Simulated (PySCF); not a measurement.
A calculated (PBE0, PySCF 2.14, cc-pVTZ-X2C, scalar relativity by spin-free X2C-1e) atom or ion has these occupied shells.

```csv
shell,electrons,orbital energy (eV),"rms radius, mean of both spins (bohr)"
1s β,1,-106719.9,0.0161
1s α,1,-106719.9,0.0161
2s α,1,-19741.6,0.0650
2s β,1,-19741.6,0.0650
2p α,3,-16707.7,0.0608
2p β,3,-16707.7,0.0608
3s α,1,-4945.5,0.166
3s β,1,-4945.5,0.166
3p α,3,-4087.9,0.170
3p β,3,-4087.9,0.170
3d α,5,-3250.1,0.156
3d β,5,-3250.0,0.156
4s α,1,-1240.2,0.359
4s β,1,-1240.2,0.359
4p α,3,-956.47,0.385
4p β,3,-956.46,0.385
4d α,5,-641.34,0.405
4d β,5,-641.33,0.405
4f α,7,-308.94,0.411
4f β,7,-308.93,0.411
5s α,1,-269.44,0.758
5s β,1,-269.40,0.758
5p α,3,-182.56,0.851
5p β,3,-182.52,0.851
5d α,5,-83.238,1.03
5d β,5,-83.202,1.03
6s α,1,-42.966,1.70
6s β,1,-42.812,1.70
6p α,3,-21.922,2.09
6p β,3,-21.596,2.09
7s α,1,-4.504,4.62
7s β,1,-4.248,4.62
6d α,1,-3.423,3.79
```

(1) Name the element and its charge.

## Answers

(1) Ac (actinium, neutral), in [Rn] 6d1 7s2, 2D determinant.

The PySCF run behind this took 6.7 s on 2 threads of Intel Xeon Platinum 8488C. The host was shared with other jobs, which can slow a run. Work shared with other runs, such as the integrals, isn't counted.
